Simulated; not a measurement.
Input (CCSD(T)/cc-pwCVTZ): A basis named .json is the Basis Set Exchange file of that set.

Input:
```yaml
crystal:
  periodic: [false, false, false]
  atoms:
    - {symbol: Si, position_ang: [-0.00000000, -0.00000000, -1.07781535]}
    - {symbol: Cl, position_ang: [0.00000000, 0.00000000, 0.88761264]}
basis:
  gaussian:
    orbitals: cc-pwCVTZ.json
total_charge: 1
magnetization: {spin_polarized: false}
correlation: {method: ccsd_t, electrons: outside_noble_gas}
```

End of the output:

```
integrals: 0.17 GiB planned
696 factors; integrals over basis functions are off by at most 1.1e-3 eV
mean field: 0.27 GiB planned
mean field evaluation 1: about -20356.9305 eV, gradient 2.9e1 eV
mean field evaluation 2: about -20356.9322 eV, gradient 2.9e1 eV
mean field evaluation 4: about -20359.4810 eV, gradient 2.2e0 eV
mean field evaluation 8: about -20359.5023 eV, gradient 3.1e-4 eV
mean field evaluation 16: about -20359.4996 eV, gradient 2.3e-1 eV
mean field -20359.50232239 eV, -748.1979101816 hartree, gradient 2.9e-6 eV, S^2 0.000000; 0 other end points of the search recorded, 0 dependent functions left out
10 core orbitals not correlated
reference -20359.50232239 eV, -748.1979101816 hartree; 5, 5 occupied and 103, 103 virtual orbitals, 696 factors
second order -7.11525637 eV of doubles, -0.00000000 eV of singles
coupled cluster: 0.33 GiB planned
cycle   1  -7.53399319 eV  change   -4.2e-1 eV  update   7.7e-2
cycle   2  -7.76649491 eV  change   -2.3e-1 eV  update   2.7e-2
cycle   3  -7.83139217 eV  change   -6.5e-2 eV  update   1.6e-2
cycle   4  -7.82315592 eV  change    8.2e-3 eV  update   3.5e-3
cycle   5  -7.82263738 eV  change    5.2e-4 eV  update   1.4e-3
cycle   6  -7.82267989 eV  change   -4.3e-5 eV  update   4.7e-4
cycle   7  -7.82258425 eV  change    9.6e-5 eV  update   1.4e-4
cycle   8  -7.82261087 eV  change   -2.7e-5 eV  update   4.7e-5
cycle   9  -7.82260879 eV  change    2.1e-6 eV  update   1.3e-5
cycle  10  -7.82260275 eV  change    6.0e-6 eV  update   3.5e-6
perturbative correction -0.38406110 eV, -0.0141139852 hartree
Total energy: -20367.70898625 eV, -748.4994995157 hartree
```
